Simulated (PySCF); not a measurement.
From one molecule to another.

First species: C5H14P2Si.
Z-matrix (Å and degrees, GFN2-xTB geometry), rows numbered from 1:
```
C 
P   1  1.8490
C   2  1.8600  1   98.20
C   3  1.5230  2  111.28  1   166.72
P   4  1.8611  3  117.32  2   -64.94
Si  5  2.2351  4  102.97  3   -57.98
C   5  1.8591  4  101.17  3    46.83
C   7  1.5230  5  116.55  4   -47.86
H   1  1.0894  2  111.72  3   -46.88
H   1  1.0887  2  108.81  3  -167.91
H   1  1.0886  2  108.85  3    74.12
H   3  1.0957  2  107.37  1   -74.17
H   3  1.0939  2  109.78  1    43.05
H   4  1.0959  3  109.38  2    56.29
H   4  1.0958  3  110.29  2   173.98
H   6  1.4637  5  106.39  4   156.64
H   6  1.4709  5  120.03  4    35.32
H   6  1.4611  5  105.09  4   -85.27
H   7  1.0959  5  106.86  4    75.04
H   7  1.0959  5  105.65  4  -170.93
H   8  1.0957  2  107.44  1    73.16
H   8  1.0950  2  110.12  1   -44.58
```

Second species: C4H8OSi2.
SMILES with atom numbers: `[CH:1]#[C:2][SiH2:3][O:4][SiH2:5][CH:6]=[CH2:7]` (hydrogens: H8 on C1; H9, H10 on Si3; H11, H12 on Si5; H13 on C6; H14, H15 on C7)

Structure used (GFN2-xTB), in Å, numbered top down from 1:
```
atom  x, y, z in Å
C1    -3.5228    1.3117   -0.5582
C2    -2.7662    0.6796    0.1296
Si3   -1.5929   -0.2961    1.1807
O4    -0.3367   -0.7698    0.2736
Si5    0.8395   -0.8009   -0.8404
C6     2.4370   -0.1647   -0.0741
C7     2.5462    0.3656    1.1340
H8    -4.1866    1.8662   -1.1581
H9    -1.0803    0.5607    2.2536
H10   -2.2260   -1.5316    1.6397
H11    0.9546   -2.2112   -1.2170
H12    0.4288    0.0541   -1.9569
H13    3.3296   -0.2416   -0.6841
H14    3.4827    0.7242    1.5355
H15    1.6887    0.4618    1.7806
```

Levels: PBE0/pcSseg-1 for HOMO energy, LUMO energy and HOMO–LUMO gap. Geometries: GFN2-xTB. Each structure is a single optimised conformer of the isolated species, non-relativistic unless stated; the electronic structure was computed with PySCF and density fitting.

Dipoles, sizes and rotational constants follow the conformer. The torsions of the flexible species, by atom-mapped SMILES:
- `[CH:1]#[C:2][SiH2:3][O:4][SiH2:5][CH:6]=[CH2:7]`: C2–Si3–O4–Si5 36°, Si3–O4–Si5–C6 93°, O4–Si5–C6–C7 -7°

The conformers of `CP1CCP([SiH3])CC1` aren't listed.

Values for the first species:

* HOMO energy: -6.55 eV
* LUMO energy: 0.24 eV
* HOMO–LUMO gap: 6.79 eV

Task: Estimate the same properties for the second species, and the change in each.

Result: 
```json
{"property": "HOMO energy", "first": "-6.55 eV", "second": "-7.96 eV", "second less first": "-1.41 eV"}
{"property": "LUMO energy", "first": "0.24 eV", "second": "-0.43 eV", "second less first": "-0.67 eV"}
{"property": "HOMO–LUMO gap", "first": "6.79 eV", "second": "7.53 eV", "second less first": "+0.74 eV"}
```

Timing: of two timed runs behind this (PBE0/pcSseg-1 NMR shielding; inputs of 15 to 22 atoms), the shorter took 54 s of wall time and the longer 57 s, on one thread of Arm Neoverse N1 (where recorded). Some hosts were shared with other jobs, which can slow a run.
